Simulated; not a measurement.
`[CH3][GeH2][CH]=O` → acetaldehyde + `[GeH2]`  (germylene formation by 1,1-elimination)

Program: an electronic-structure code. Geometries: PBE0-D4/def2-TZVP. ΔE: electronic, gas phase. CBS: MP2 limit from def2 TZ/QZ plus the TZ coupled-cluster correction, frozen cores. This one scheme is used for every species. DFT in def2-TZVPP. For Ge outer-core shells are correlated without core-valence functions, which leaves a few kJ/mol of doubt a bond. Scalar relativity is left out up to krypton. Each species was taken in one conformer, which may not be the lowest.

`[CH3][GeH2][CH]=O`:

Z-matrix (Å, degrees):
```
C
Ge 1 1.944
H 1 1.090 2 110.7
H 1 1.090 2 109.7 3 120.5
H 1 1.090 2 109.8 3 -120.5
C 2 2.006 1 108.3 3 180.0
H 2 1.542 1 112.5 3 -61.1
H 2 1.542 1 112.5 3 61.0
O 6 1.201 2 121.8 1 0.2
H 6 1.117 2 118.6 1 -179.8
```

`CC=O`:

```xyz
7

C     0.452    0.110   -0.448
C    -0.615   -0.138    0.568
O    -1.794   -0.060    0.355
H     1.108    0.913   -0.098
H     0.018    0.372   -1.412
H     1.077   -0.783   -0.545
H    -0.246   -0.413    1.581
```

`[GeH2]`:

```xyz
3

Ge   -0.293    0.658    0.200
H     0.631    0.161   -1.000
H    -0.339   -0.819    0.800
```

```tsv
species	B2PLYP energy (Eh)
`[CH3][GeH2][CH]=O`	-2231.59496
`CC=O`	-153.77213
`[GeH2]`	-2077.77148
```

Work out ΔE.

ΔE = (-153.77213) + (-2077.77148) − (-2231.59496) = 0.05135 Eh = +32.2 kcal/mol. CCSD(T)/CBS gives +34.9 kcal/mol.

Largest T1 diagnostic among the species: 0.014.

The D4 term adds +2.8 kcal/mol with B3LYP and +1.6 kcal/mol with PBE0; it sums over pairs of atoms, weighted by their polarisabilities, and B3LYP, whose exchange is more repulsive, gets the larger term. In def2-TZVPP, CCSD(T) changes the Hartree–Fock value by +11.1 kcal/mol (the triples alone add +1.6 kcal/mol) and MP2 changes it by +14.8 kcal/mol.

B3LYP here is the variant with VWN-RPA as its local correlation; programs differ in this.

Wall-clock times of runs on species here (3 to 10 atoms): PBE0-D4/def2-TZVPP single point (3 runs), 0.55 to 2.9 s each; CCSD(T)/def2-TZVPP single point (3 runs), 1.2 s to 2.4 min each; PBE0-D4/def2-TZVP relaxation (3 runs), 2.7 to 69 s each; PBE0-D4/def2-TZVP vibrational analysis (2 runs), 3 to 21 s each. They ran on 2 to 4 threads of Arm Neoverse V1 (where recorded). Some hosts were shared with other jobs. The program was a development build.
